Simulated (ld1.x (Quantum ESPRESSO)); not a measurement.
**How hard is this Cu (Z = 29) RRKJ potential?**

```
Element                 : copper
Generator               : ld1.x (Quantum ESPRESSO) 7.5
Type                    : norm-conserving RRKJ (Kleinman–Bylander form)
Functional              : PBE
Relativity              : scalar-relativistic
Frozen core             : [Ne]
Valence charge          : 19
Reference configuration : 3s2 3p6 3d10 4s0.5 4p0.5
Partial waves           : 3s (bound): rc 1.00 bohr; 3p (bound): rc 1.25 bohr; 3d (bound): rc 1.50 bohr
Local potential         : all-electron potential smoothed inside 0.95 bohr (lloc = -1)
Core correction         : none
```

Occupied shells without a wave of their own: 4p, 4s. They enter only through the test configuration that unscreens the potential.

The pseudo-atom Hamiltonian at the reference potential is diagonalised in spherical Bessel functions j_l(qr) that vanish at 20 bohr, with q² up to the cutoff. All-electron valence levels (Ry): 3s -8.5146, 4s -0.3981, 3p -5.3872, 4p -0.0934, 3d -0.4542.

How do the lowest levels (Ry) of each channel move with the cutoff, and are there ghosts?

| cutoff (Ry) | s #1 | s #2 | s #3 | p #1 | p #2 | d #1 | f #1 | Σ f·Δε (mRy) |
| --- | --- | --- | --- | --- | --- | --- | --- | --- |
| 8 | -6.8446 | -0.2773 | -0.0127 | -1.3109 | -0.0297 | 0.0332 | 0.0863 | 32770.4 |
| 12 | -7.7238 | -0.3384 | -0.0195 | -2.1811 | -0.0427 | 0.0331 | 0.0863 | 25752.4 |
| 21 | -8.1314 | -0.3834 | -0.0239 | -3.7822 | -0.0640 | 0.0329 | 0.0863 | 15295.5 |
| 30 | -8.1398 | -0.3861 | -0.0242 | -4.7420 | -0.0782 | 0.0325 | 0.0863 | 9506.9 |
| 45 | -8.2554 | -0.3894 | -0.0244 | -5.2692 | -0.0890 | -0.0794 | 0.0863 | 4986.1 |
| 55 | -8.3645 | -0.3942 | -0.0249 | -5.3473 | -0.0920 | -0.3518 | 0.0863 | 1571.6 |
| 70 | -8.4598 | -0.3991 | -0.0253 | -5.3823 | -0.0950 | -0.4474 | 0.0863 | 211.4 |
| 100 | -8.5115 | -0.4019 | -0.0255 | -5.3872 | -0.0986 | -0.4536 | 0.0863 | 13.7 |
| 120 | -8.5140 | -0.4020 | -0.0255 | -5.3872 | -0.0994 | -0.4541 | 0.0863 | 2.8 |
| 180 | -8.5146 | -0.4020 | -0.0255 | -5.3872 | -0.0997 | -0.4542 | 0.0863 | 0.4 |
| 230 | -8.5146 | -0.4020 | -0.0255 | -5.3872 | -0.0997 | -0.4542 | 0.0863 | 0.1 |
| 400 | -8.5147 | -0.4021 | -0.0255 | -5.3872 | -0.0997 | -0.4542 | 0.0863 | 0.0 |

Result: no extra level below or beside the all-electron valence levels (s, p, d, f tested); 10 mRy is reached at 110 Ry and 1 mRy at 180 Ry.

Its largest configuration-test error is -415 meV.

The run behind this needed 6.9 s (wall time) on one thread (processor not recorded).
